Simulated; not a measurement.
Species: Pu IX. Configuration: [Hg] 5f3 6p3.

Method: non-relativistic Kohn-Sham, LDA (Slater exchange, Perdew-Wang correlation), spin-unpolarised, spherical densities, point nucleus; relativity is left out, which matters for an element this heavy; computed with a radial shooting solver on a logarithmic mesh with Libxc functionals.

Energy parts (Ry):
| part | energy |
|---|---|
| total | -53974.2016 |
| kinetic | 53960.0268 |
| electron-nucleus | -127370.3198 |
| Hartree | 20308.6664 |
| exchange-correlation | -872.5750 |

Orbitals (lengths in bohr, moments of r in powers of bohr; r(90%) holds 90 % of the orbital's charge):
| orbital | occ. | eigenvalue (Ry) | r(90%) | <r> |
|---|---|---|---|---|
| 1s | 2 | -7724.465 | 0.0286 | 0.01609 |
| 2s | 2 | -1352.369 | 0.103 | 0.06729 |
| 2p | 6 | -1309.945 | 0.0914 | 0.05671 |
| 3s | 2 | -349.2057 | 0.243 | 0.1673 |
| 3p | 6 | -328.2940 | 0.235 | 0.1585 |
| 3d | 10 | -289.0989 | 0.211 | 0.1372 |
| 4s | 2 | -94.93847 | 0.506 | 0.3557 |
| 4p | 6 | -85.21399 | 0.510 | 0.3547 |
| 4d | 10 | -67.02990 | 0.515 | 0.3499 |
| 4f | 14 | -41.76998 | 0.515 | 0.3348 |
| 5s | 2 | -26.84959 | 1.02 | 0.7258 |
| 5p | 6 | -23.00598 | 1.07 | 0.7538 |
| 5d | 10 | -16.22842 | 1.19 | 0.8270 |
| 6s | 2 | -9.57633 | 2.06 | 1.478 |
| 5f | 3 | -8.29717 | 1.59 | 1.055 |
| 6p | 3 | -8.28815 | 2.21 | 1.585 |

The highest occupied level is 6p at -112.77 eV. For comparison, the ionisation energy in NIST's Atomic Spectra Database is 124 eV (theoretical). In exact Kohn-Sham theory the highest level is minus the ionisation energy; the functional's error, spin-orbit coupling or QED terms that a run lacks, the filling of open shells and the uncertainty of a tabulated value can all part the two. The electron density at the nucleus is 5.992e+05 e/bohr^3. Summed over all electrons, <r^2> = 34.64 bohr^2, which gives a Langevin (diamagnetic) susceptibility term of -27.4 x 10^-6 cm^3/mol. Virial ratio -V/T = 2.00026. The density falls to 0.001 e/bohr^3 at r = 2.97 bohr.

Beside tabulated values, note that spin-unpolarised runs miss the spin-polarisation part of the exchange energy of open shells.

Cost: the run behind this took 0.14 s of wall time on one thread (processor not recorded).
